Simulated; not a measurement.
All-electron atom: Ta51+ in [Ne] 3s2 3p5.5 3d4 4d0.5 (fractional occupations, a model configuration).

All-electron calculation, scalar-relativistic Kohn-Sham, PBEsol, spin-unpolarised, spherical densities, finite nucleus; Fermi nuclear charge, rms radius 5.3507 fm. Program: a radial shooting solver on a logarithmic mesh with Libxc functionals.

Energy parts (eV):
| part | energy |
|---|---|
| total | -359593.68 |
| kinetic | 400447.44 |
| electron-nucleus | -806054.93 |
| Hartree | 51187.07 |
| exchange-correlation | -5173.26 |

Orbitals (lengths in bohr, moments of r in powers of bohr; <r^-3> diverges for s and p1/2):
| orbital | occ. | eigenvalue (eV) | <r^2> | <r^-3> |
|---|---|---|---|---|
| 1s | 2 | -70629.23 | 0.0004789 | - |
| 2s | 2 | -14788.43 | 0.007284 | - |
| 2p | 6 | -13377.98 | 0.005985 | 18960 |
| 3s | 2 | -5511.723 | 0.04324 | - |
| 3p | 5.5 | -5090.384 | 0.04273 | 4795 |
| 3d | 4 | -4663.126 | 0.03386 | 636.0 |
| 4d | 0.5 | -2481.937 | 0.1529 | 237.5 |

The highest occupied level is 4d at -2481.9 eV. Summed over all electrons, <r^2> = 0.5848 bohr^2, which gives a Langevin (diamagnetic) susceptibility term of -0.463 x 10^-6 cm^3/mol. The electron density at the nucleus is 1.389e+06 e/bohr^3 (large components only). The density falls to 0.001 e/bohr^3 at r = 0.83 bohr.

Cost: the calculation behind this needed 0.1 s on one thread (processor not recorded).
